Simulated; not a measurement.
A set of 12 reactions (group exchange), with CCSD(T)/CBS values in kJ/mol:

```tsv
reaction	ΔE
`[CH3][Ge][O][SiH3]` + `FCNCF` → `[F][Ge][O][SiH3]` + `CCNCF`	-166.1
`OB[Si](F)([SiH3])Cl` + `N=C(N)F` → `F[Si](F)([SiH3])Cl` + `N=C(N)BO`	-217.8
`COB(C)[SeH]` + `C=C(Cl)OC` → `COB(C)OC` + `C=C(Cl)[SeH]`	-66.6
`C=N[SiH](O)F` + `CC#CS` → `O[SiH](F)S` + `C=NC#CC`	-6.1
`[OH][Ge]([OH])([OH])[Cl]` + `C=CC[SiH3]` → `[OH][Ge]([OH])([SiH3])[Cl]` + `C=CCO`	102.3
`N=C[SeH]` + `CC[SiH3]` → `CC([SiH3])C=N` + H₂Se	-9.8
`C[S][GeH2][CH3]` + `C=CF` → `C=[C](F)[GeH2][CH3]` + CH₃SH	62.1
`O=C[SiH2][SiH3]` + `BS[SiH3]` → `BS[SiH2][SiH2][SiH3]` + `C=O`	-32.9
`B[BH][GeH3]` + `CCC(O)(F)F` → `BBCC` + `O[C](F)(F)[GeH3]`	54.7
`COC(F)[SeH]` + `[F][GaH][SH]` → `[F][Ga]([SH])[SeH]` + `COCF`	-154.4
`CC[SiH2]C#N` + `CO[SiH2]OC` → `CO[SiH](C#N)OC` + `CC[SiH3]`	5.6
`ClCC1=C[SiH2]1` + `C=CF` → `C=C(F)CCl` + `C1=C[SiH2]1`	0.4
```

Isolated molecules relaxed with PBE0-D4/def2-TZVP; ΔE leaves out vibrations. CCSD(T)/CBS adds triple-zeta CCSD(T) − MP2 to the extrapolated MP2 energy (def2 sets, frozen cores). This one scheme is used for every species. DFT in def2-TZVPP. B3LYP here is the variant with VWN-RPA as its local correlation; programs differ in this. For Ga, Ge, Se outer-core shells are correlated without core-valence functions, which leaves a few kJ/mol of doubt a bond. Scalar relativity is left out up to krypton. Each species was taken in one conformer, which may not be the lowest.

Question: Give the mean, mean absolute and largest difference (level minus CCSD(T)/CBS, kJ/mol) for: PBE-D4, r2SCAN-D4, B3LYP-D4, ωB97X-V, ωB97M-V, PBE, r2SCAN, PBE0, B3LYP, SCS-MP2/def2-TZVPP, CCSD/def2-TZVPP, HF/def2-QZVPP, SCS-MP2/def2-QZVPP, HF/CBS(def2). (An estimate is asked.)

Answer: The calculation gave: 
```
             level  mean  mean absolute  largest
            PBE-D4   2.3           10.5     32.2
         r2SCAN-D4   2.2            5.5     16.6
          B3LYP-D4   0.9            5.1     15.0
           ωB97X-V   2.0            4.0     20.1
           ωB97M-V   1.6            3.0     11.9
               PBE   3.0           10.9     32.1
            r2SCAN   2.4            5.8     16.3
              PBE0   2.6            7.0     26.4
             B3LYP   1.9            6.5     15.8
SCS-MP2/def2-TZVPP   1.2            3.2     11.4
   CCSD/def2-TZVPP   1.0            2.6      5.4
     HF/def2-QZVPP   2.1            6.2     18.5
SCS-MP2/def2-QZVPP   0.5            4.0      9.9
      HF/CBS(def2)   2.1            6.2     18.6
```

The largest T1 diagnostic in the set is 0.016, for `O=C[SiH2][SiH3]` (customary mark 0.02).

CCSD(T)/CBS is a level of theory with its own doubt, and the functionals carry their triple-zeta basis error, so these figures describe this set and don't rank the functionals.

Wall-clock times of runs on species here (3 to 15 atoms): PBE-D4/def2-TZVPP single point (46 runs), 0.4 to 12 s each on 2 to 4 threads, plus one NVIDIA H100 GPU for 2 of the runs; wB97X-V/def2-TZVPP single point (46 runs), 0.9 to 22 s each on 2 to 4 threads, plus one NVIDIA H100 GPU for 2 of the runs; CCSD(T)/def2-QZVPP single point (6 runs), 7 to 28 s each on 2 to 4 threads, plus one NVIDIA H100 GPU for 3 of the runs; PBE0-D4/def2-TZVP vibrational analysis (33 runs), 4 s to 7.9 min each on 2 to 4 threads, plus one NVIDIA H100 GPU for one of the runs. They ran on various AMD EPYC, Arm Neoverse and Intel Xeon processors (where recorded). Some hosts and some GPUs were shared, and the program was a development build.
